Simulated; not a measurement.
Coulomb parameter of the 6d shell of the hassium ion Hs2+ in the model configuration [Rn] 5f14 6d5 7s1, as a second difference U = [E(n + 1) + E(n - 1) - 2 E(n)] / (1)^2 with all orbitals relaxed. "Bare": the charge of the atom changes with n. "Screened": the 7s shell takes up the change at fixed total charge, which measures U(6d,6d) + U(7s,7s) - 2 U(6d,7s). Calculated with a radial shooting solver on a logarithmic mesh with Libxc functionals: Dirac Kohn-Sham, PBEsol, spin-unpolarised, spherical densities, finite nucleus; open shells are shared between the two j in proportion to 2j + 1; Fermi nuclear charge, rms radius 5.97 fm (estimated from 0.836 A^(1/3) + 0.57 fm).

| case | configuration | E - E(n) (eV) |
|---|---|---|
| start | [Rn] 5f14 6d5 7s1 | 0.000 |
| bare +1 | [Rn] 5f14 6d6 7s1 | -18.037 |
| bare -1 | [Rn] 5f14 6d4 7s1 | 28.515 |
| screened +1 | [Rn] 5f14 6d6 | 0.952 |
| screened -1 | [Rn] 5f14 6d4 7s2 | -0.510 |

U(bare) = 10.478 eV, U(screened by 7s) = 0.442 eV.

Cost: 5 timed runs behind this took 0.22 to 0.23 s of wall time each (median 0.22 s), on one thread (processor not recorded).
